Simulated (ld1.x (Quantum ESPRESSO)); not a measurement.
Varying the ultrasoft potential for europium (Eu)

Base potential:

europium (Eu), ultrasoft, made with ld1.x (Quantum ESPRESSO) 7.5 (PBE, scalar-relativistic). Core [Kr] 4d10 4f7, reference 5s2 5p6 5d0 6s2 6p0. Waves: 5s (bound): rcut 2.20, rcutus 2.65 bohr; 6s (bound): rcut 2.20, rcutus 2.65 bohr; 5p (bound): rcut 2.80, rcutus 3.20 bohr; 6p (bound, empty): rcut 2.80, rcutus 3.20 bohr; 5d (bound, empty): rcut 3.25, rcutus 3.50 bohr; 5d channel at 1.9 Ry: rcut 3.25, rcutus 3.50 bohr. Local part: all-electron potential smoothed inside 3.45 bohr (lloc = -2). Core correction: a·sin(br)/r model core, default radius (core density twice the valence density). Augmentation charge: PSQ, inside the norm-conserving radii.

All-electron outer shells of the reference configuration (PBE, scalar-relativistic, ld1.x):

```
shell  level (eV)  outermost node (bohr)  outermost maximum (bohr)
   4d     -134.83                   0.27                      0.57
   5s      -44.66                   0.67                      1.23
   5p      -23.77                   0.72                      1.41
   6s       -3.62                   1.67                      3.60
   4f       -2.72                      –                      0.60
   5d       -1.56                   0.82                      2.16
   6p       -1.20                   2.02                      4.93
```

Cutoffs, loose and tight: the cutoffs (Ry, on a coarse ladder) from which the occupation-weighted sum of valence levels, in a spherical-Bessel basis at the reference potential, stays within 10 and 1 mRy of its value at 400 Ry. They do not see the model core or the augmentation charge, which bear on the density cutoff. Test errors are all-electron minus pseudo excitation energies from the reference, over the configurations 5s2 5p6 5d0 6s1 6p0; 5s2 5p6 5d0 6s0 6p0; 5s2 5p6 5d0 6s1.5 6p0; 5s2 5p6 5d0 6s1 6p1; 5s2 5p6 5d1 6s0 6p0; 5s2 5p6 5d0 6s0 6p2; 5s1 5p6 5d0 6s2 6p0. A dash means not determined; rows that change the core or the reference have their own tests.

Cutoffs are not given where the Bessel-basis levels miss the radial ones by over 6 mRy, ghosts where they miss by over 20 mRy; a channel whose overlap is not positive is not tested.

The default core radius of the base comes out at 1.06 bohr.

A file whose overlap is not positive is unfit for use, and its test errors describe a broken file.

```csv
change,outcome,"cutoff, loose","cutoff, tight",bound ghosts,largest test error (meV)
base,generated,12 Ry,15 Ry,none,test run stopped at test 1 of 7 (negative rho)
"all radii but the core radius scaled by about 1.19 (s 3.16, p 3.80, d 4.16 bohr, rcut 2.62/3.34/3.86); local potential all-electron potential smoothed inside 4.10 bohr (lloc = -2)",generated,10 Ry,15 Ry,none,test run stopped at test 1 of 7 (negative rho)
type TM; waves now 5s (bound): rc 2.65 bohr; 5p (bound): rc 3.20 bohr; 5d (bound): rc 3.50 bohr; local potential the d channel,failed: run_pseudo: Errors in PS-KS equation,–,–,–,–
"augmentation PSQ, radius 2.20 bohr",generated,12 Ry,15 Ry,none,test run stopped at test 1 of 7 (negative rho)
core correction a·sin(br)/r model core inside 1.32 bohr,generated,12 Ry,15 Ry,none,test run stopped at test 1 of 7 (negative rho)
local potential all-electron potential smoothed inside 2.40 bohr (lloc = -2),generated,12 Ry,15 Ry,none,test run stopped at test 1 of 7 (negative rho)
"waves 5p (bound): rcut 2.80, rcutus 4.04 bohr; 6p (bound): rcut 2.80, rcutus 4.04 bohr",generated,12 Ry,15 Ry,none,test run stopped at test 1 of 7 (negative rho)
"wave 5d channel at 1.9 Ry: rcut 3.25, rcutus 3.50 bohr becomes 5d channel at 0.26 Ry: rcut 3.25, rcutus 3.50 bohr",generated,12 Ry,15 Ry,none,test run stopped at test 1 of 7 (negative rho)
"waves 5d (bound): rcut 2.14, rcutus 2.26 bohr; 5d channel at 1.9 Ry: rcut 2.14, rcutus 2.26 bohr",generated,12 Ry,18 Ry,none,test run stopped at test 1 of 7 (negative rho)
"core [Kr] 4d10, valence charge 17; reference 4f7 5s2 5p6 5d0 6s2 6p0; waves now 5s (bound): rcut 2.30, rcutus 2.55 bohr; 6s (bound): rcut 2.30, rcutus 2.55 bohr; 5p (bound): rcut 2.40, rcutus 2.70 bohr; 6p (bound): rcut 2.40, rcutus 2.70 bohr; 5d (bound): rcut 3.00, rcutus 3.65 bohr; 5d channel at 1.9 Ry: rcut 3.00, rcutus 3.65 bohr; 4f (bound): rcut 1.20, rcutus 1.50 bohr; 4f channel at 0.25 Ry: rcut 1.20, rcutus 1.50 bohr; local potential all-electron potential smoothed inside 1.70 bohr (lloc = -2)","generated, overlap not positive",–,–,not determined (overlap not positive),-28 over the solved tests; test run stopped at test 3 of 7 (negative rho)
functional PBEsol,generated,12 Ry,18 Ry,none,test run stopped at test 1 of 7 (negative rho)
"waves 5s (bound): rcut 2.20, rcutus 2.88 bohr; 6s (bound): rcut 2.20, rcutus 2.88 bohr",generated,12 Ry,15 Ry,none,test run stopped at test 1 of 7 (negative rho)
local potential all-electron potential smoothed inside 2.96 bohr (lloc = -2),generated,12 Ry,15 Ry,none,test run stopped at test 1 of 7 (negative rho)
```

Timing: 13 timed runs behind this (1 unconverged or failed) lasted 0.47 to 2.2 s of wall time each (median 1 s), on one thread (processor not recorded).
